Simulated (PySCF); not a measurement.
Isomers of C5H9ClO2. Method used: TDDFT CAM-B3LYP/def2-SVPD, vertical, gas phase, core orbitals frozen in the response (PySCF 2.14.0, density-fitted response routines). Geometries: PBE0-D3(BJ)/def2-SVP; one conformer of each isolated species.

A. `C(OCCO)C(=C)Cl`
B. `C[C@@H]1OCO[C@H]1CCl`
C. `CC(C)(Cl)CC(=O)O`
D. `ClC[C@@H]1CCOCO1`

Lowest singlet levels (six at most, fewer where fewer were computed) with oscillator strengths:

1. 210 nm (f 0.000); 174 nm (f 0.000); 172 nm (f 0.000); 161 nm (f 0.077); 151 nm (f 0.004); 150 nm (f 0.039)
2. 166 nm (f 0.004); 164 nm (f 0.006); 158 nm (f 0.001); 156 nm (f 0.021); 150 nm (f 0.006); 148 nm (f 0.035)
3. 185 nm (f 0.000); 181 nm (f 0.279); 172 nm (f 0.001); 168 nm (f 0.035); 166 nm (f 0.009); 163 nm (f 0.019)
4. 170 nm (f 0.010); 167 nm (f 0.008); 165 nm (f 0.012); 158 nm (f 0.012); 156 nm (f 0.009); 153 nm (f 0.005)

Question: Match each spectrum to its molecule.

Answer: 1 = C, 2 = D, 3 = A, 4 = B.
- A: S1 at 6.69 eV, HOMO→LUMO+2 (58%), HOMO→LUMO+3 (16%); Löwdin shares by element: HOMO carbon 66% or more, chlorine 26%; LUMO carbon 59% or more, chlorine 12%, hydrogen 7% or more (atoms not listed hold the other 22%); HOMO -8.86 and LUMO 0.79 eV.
- B: S1 at 7.28 eV, HOMO→LUMO+1 (47%), HOMO-3→LUMO+1 (15%); Löwdin shares by element: HOMO oxygen 48%, carbon 12% or more, chlorine 9% (atoms not listed hold the other 30%); LUMO carbon 25% or more, chlorine 16%, hydrogen 14% or more (atoms not listed hold the other 45%); HOMO -9.06 and LUMO 1.17 eV.
- C: S1 at 5.91 eV, HOMO-2→LUMO (26%), HOMO→LUMO (24%), HOMO-2→LUMO+1 (20%); Löwdin shares by element: HOMO (one of a set within 0.03 eV) chlorine 50%, oxygen 24% or more, carbon 13% or more; LUMO oxygen 38%, carbon 37% or more (atoms not listed hold the other 26%); HOMO -9.87 and LUMO 0.82 eV.
- D: S1 at 7.49 eV, HOMO-2→LUMO+1 (64%), HOMO-2→LUMO (18%); Löwdin shares by element: HOMO oxygen 62%, carbon 18% or more (atoms not listed hold the other 19%); LUMO carbon 20% or more, chlorine 13%, oxygen 8% or more (atoms not listed hold the other 59%); HOMO -9.48 and LUMO 1.35 eV.

Without π bonds the low states may be Rydberg-like; a valence basis with one diffuse set may place them up to an eV too high.

Run times: 4 timed runs behind this (TDDFT CAM-B3LYP/def2-SVPD; inputs of 17 atoms) needed 44 s to 3.1 min of wall time each, on one thread of various Intel Xeon processors (where recorded). Some hosts were shared with other jobs.
